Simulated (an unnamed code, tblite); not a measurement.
Forces on [RuCp(C6H5iPr)]+ (C₁₄H₁₇Ru⁺) at its r2SCAN-D4/def2-SVP geometry. Total charge 1; singlet.

In the def2 sets Ru takes a core potential; there is no spin–orbit coupling. The xTB rows come from tblite. Single mean-field runs in def2-TZVP are fitted with def2-universal-jkfit. Another isomer (singlet) lies 0.42 eV lower at PBE0-D4/def2-TZVP; other spin states weren't run for this one.

GFN1-xTB (tblite), largest force 1.12 eV/Å:

```xyz
32
positions Å, forces eV/Å
C     0.153   -2.445    2.250   -0.162    0.219   -0.434
C     0.527   -2.945    0.960   -0.303    0.428    0.065
C    -0.500   -2.581    0.029    0.100    0.277    0.437
C    -1.509   -1.855    0.743    0.506   -0.022    0.168
C    -1.105   -1.770    2.116    0.343   -0.044   -0.408
C     0.138    1.067   -0.387    0.540   -0.114    0.256
C    -0.965    1.499   -1.331   -0.162    0.111    0.356
C    -0.658    2.926   -1.813    0.152    0.368   -0.276
C    -1.187    0.548   -2.505   -0.019   -0.199   -0.501
C     0.064    1.417    0.996    0.179   -0.158   -0.097
C     1.090    1.052    1.909   -0.005   -0.145   -0.353
C     2.218    0.317    1.452   -0.282    0.066   -0.240
C     2.308   -0.045    0.081   -0.329    0.163    0.111
C     1.277    0.326   -0.827    0.005    0.069    0.321
Ru    0.378   -0.765    0.870   -0.512   -0.972    0.230
H     0.725   -2.558    3.172   -0.230   -0.091   -0.232
H     1.432   -3.507    0.728   -0.323    0.037    0.094
H    -0.511   -2.820   -1.035   -0.071   -0.046    0.330
H    -2.426   -1.443    0.319    0.199   -0.239    0.146
H    -1.660   -1.283    2.919    0.088   -0.259   -0.200
H    -1.892    1.533   -0.730    0.106    0.042   -0.178
H    -1.474    3.290   -2.456    0.222   -0.171    0.215
H     0.273    2.949   -2.402   -0.300   -0.064    0.211
H    -0.548    3.628   -0.972   -0.056   -0.337   -0.195
H    -0.342    0.564   -3.212   -0.215    0.007    0.283
H    -2.079    0.856   -3.070    0.216   -0.050    0.230
H    -1.341   -0.490   -2.171    0.066    0.356   -0.014
H    -0.828    1.931    1.367    0.296    0.006   -0.095
H     0.983    1.285    2.971    0.094    0.076   -0.285
H     2.980   -0.015    2.160   -0.108    0.211   -0.200
H     3.145   -0.656   -0.268   -0.132    0.269    0.050
H     1.336   -0.012   -1.864    0.096    0.204    0.207
```

GFN2-xTB (tblite), largest force 0.49 eV/Å:

```
C -0.070 0.062 -0.160
C -0.111 0.155 0.052
C 0.025 0.103 0.167
C 0.183 -0.022 0.055
C 0.146 -0.032 -0.141
C 0.267 -0.006 0.000
C -0.142 0.094 0.306
C 0.126 0.327 -0.236
C 0.013 -0.204 -0.442
C -0.029 -0.091 0.014
C -0.037 -0.104 -0.033
C -0.083 -0.044 -0.024
C -0.100 -0.043 0.028
C -0.017 -0.051 0.065
Ru -0.078 -0.026 -0.056
H -0.256 -0.149 -0.208
H -0.337 -0.038 0.103
H -0.097 -0.137 0.320
H 0.130 -0.295 0.156
H 0.036 -0.311 -0.163
H 0.141 0.030 -0.209
H 0.318 -0.187 0.272
H -0.375 -0.051 0.243
H -0.057 -0.335 -0.287
H -0.324 0.041 0.309
H 0.323 -0.089 0.273
H 0.059 0.408 -0.049
H 0.298 0.062 -0.114
H 0.119 0.122 -0.275
H -0.075 0.248 -0.199
H -0.085 0.304 0.034
H 0.089 0.261 0.205
```

PBE-D4/def2-TZVP (unnamed code), largest force 0.17 eV/Å:

```
C 0.066 -0.056 0.146
C 0.113 -0.120 -0.024
C -0.026 -0.069 -0.146
C -0.152 0.020 -0.056
C -0.105 0.040 0.125
C 0.000 0.026 -0.022
C -0.033 -0.024 0.107
C 0.025 0.105 -0.040
C -0.033 -0.070 -0.082
C -0.048 0.033 0.004
C -0.007 0.043 0.097
C 0.078 -0.012 0.061
C 0.089 -0.034 -0.045
C 0.009 -0.001 -0.053
Ru 0.051 0.049 0.002
H -0.072 0.017 -0.119
H -0.114 0.076 0.029
H 0.002 0.038 0.134
H 0.122 -0.050 0.052
H 0.073 -0.061 -0.104
H 0.041 0.007 -0.039
H 0.045 -0.020 0.034
H -0.053 0.003 0.028
H -0.005 -0.034 -0.047
H -0.041 -0.007 0.034
H 0.046 -0.014 0.030
H 0.007 0.065 -0.030
H 0.085 -0.052 -0.040
H 0.011 -0.023 -0.103
H -0.076 0.032 -0.070
H -0.082 0.058 0.035
H -0.015 0.034 0.102
```

Wall times with 32 atoms in the input: PBE-D4/def2-TZVP single point in the unnamed code, 3.9 s on one NVIDIA H100 GPU, with 2 threads of AMD EPYC 7R13. Each time covers all that its run computed. The hosts and some GPUs were shared with other jobs. The unnamed code was a development build.
